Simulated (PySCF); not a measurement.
**From HF to CCSD(T): MBr along the sixth-period p block**

HF and CCSD(T) in PySCF with def2-SVP on every atom (core potentials on Tl, Pb, Bi, At), for the lowest determinant that a PBE0 search found; no spin–orbit coupling.

```tsv
molecule	state (unpaired electrons)	HF Re (Å)	HF ωe (cm⁻¹)	HF De (eV)	CCSD(T) Re (Å)	CCSD(T) ωe (cm⁻¹)	CCSD(T) De (eV)
TlBr	singlet (closed shell)	2.706	186	2.88	2.678	196	3.67
PbBr	doublet (π ↑)	2.667	207	2.09	2.652	213	2.94
BiBr	triplet (π ↑↑)	2.642	220	1.21	2.640	220	2.09
AtBr	singlet (closed shell)	2.597	250	0.52	?	?	?
```

(1) Estimate the CCSD(T) values of AtBr by adding the mean shift from HF to CCSD(T) of the other rows, and compare with the calculation.

(2) What are the mean differences of HF from CCSD(T) over the whole series?

In a basis of this size CCSD(T) is itself not converged; it tends to give bonds that are too long and too weak.

Correlated steps freeze 13 core orbitals. Correlated levels converge slowly with the basis: in double zeta they bind strong bonds too weakly, by up to about 1 eV, and carry superposition errors of some tenths. Spin–orbit coupling is left out, which matters for elements this heavy, above all for dissociation energies. Where the molecule has an RHF reference, its open-shell atoms are computed with UHF. States were picked by a PBE0 search and need not be the measured ground states.

## Answers

(1) The mean shifts are -1.5 pm, +5 cm⁻¹ and +0.84 eV, which give 2.582 Å, 255 cm⁻¹ and 1.36 eV. CCSD(T)/def2-SVP gives Re = 2.639 Å, ωe = 223 cm⁻¹, De = 1.59 eV.

(2) Re +0.1 pm, ωe +3 cm⁻¹, De -0.90 eV.
